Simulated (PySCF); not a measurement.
A side-by-side comparison of computed properties.

First species: C₅H₁₄N₂.
Z-matrix (Å and degrees, GFN2-xTB geometry), rows numbered from 1:
```
C 
N   1  1.4571
N   2  1.4095  1  116.68
C   3  1.4591  2  116.83  1   -55.26
C   4  1.5321  3  110.58  2  -171.43
C   5  1.5272  4  111.35  3   -72.86
C   5  1.5276  4  109.86  3   165.01
H   1  1.0910  2  108.35  3   -54.42
H   1  1.0987  2  114.73  3    67.26
H   1  1.0886  2  107.68  3  -171.72
H   2  1.0176  1  110.04  3  -122.85
H   3  1.0167  2  107.17  1    69.20
H   4  1.0960  3  106.62  2   -52.98
H   4  1.1031  3  113.50  2    65.73
H   5  1.0942  4  107.59  3    46.25
H   6  1.0870  5  111.12  4    61.67
H   6  1.0877  5  110.27  4  -178.68
H   6  1.0888  5  110.38  4   -59.07
H   7  1.0887  5  110.35  4    59.76
H   7  1.0876  5  110.48  4   179.53
H   7  1.0876  5  110.86  4   -60.34
```

Second species: Ethyl trimethylhydrazine, C₅H₁₄N₂.
InChI=1S/C5H14N2/c1-5-7(4)6(2)3/h5H2,1-4H3

Levels: PBE0/pcSseg-1 for dipole moment, HOMO energy, LUMO energy and HOMO–LUMO gap; GFN2-xTB for rotational constant A and rotational constant C. Geometries: GFN2-xTB. All species are isolated and taken at one optimised geometry, non-relativistic unless stated. Electronic properties by PySCF.

The conformers computed, where there is a choice (atom-mapped SMILES and torsion angles):
- `[CH3:1][NH:2][NH:3][CH2:4][CH:5]([CH3:6])[CH3:7]`: C1–N2–N3–C4 -55°, N2–N3–C4–C5 -171°, N3–C4–C5–C6 -73°
- `[CH3:1][CH2:2][N:3]([CH3:4])[N:5]([CH3:6])[CH3:7]`: C1–C2–N3–C4 169°, C2–N3–N5–C6 146°

Values for the first species:

- Dipole moment: 1.67 D
- HOMO energy: -5.99 eV
- LUMO energy: 1.38 eV
- HOMO–LUMO gap: 7.37 eV
- Rotational constant A: 5.349 GHz
- Rotational constant C: 1.112 GHz

Problem. Estimate the same properties for the second species, and the change in each.

Solution. 
| property | first | second | second less first |
| --- | --- | --- | --- |
| dipole moment | 1.67 D | 1.09 D | -0.58 D |
| HOMO energy | -5.99 eV | -6.11 eV | -0.12 eV |
| LUMO energy | 1.38 eV | 1.40 eV | +0.02 eV |
| HOMO–LUMO gap | 7.37 eV | 7.51 eV | +0.14 eV |
| rotational constant A | 5.349 GHz | 3.209 GHz | -2.140 GHz |
| rotational constant C | 1.112 GHz | 1.756 GHz | +0.644 GHz |

On the first: A dipole of 1.67 D is allowed in C1, and pure rotational transitions are dipole-allowed. In atomic units the dipole is 0.66 e·bohr (1 au = 2.5417 D).

On the second: The dipole matches unit charges of opposite sign 0.23 Å apart (1 e·Å = 4.8032 D). A dipole of 1.09 D is allowed in C1, and pure rotational transitions are dipole-allowed.

Time and hardware: of two timed runs behind this (PBE0/pcSseg-1 NMR shielding; inputs of 21 atoms), the shorter took 70 s of wall time and the longer 83 s, on one thread of AMD EPYC (where recorded). Some hosts were shared with other jobs.
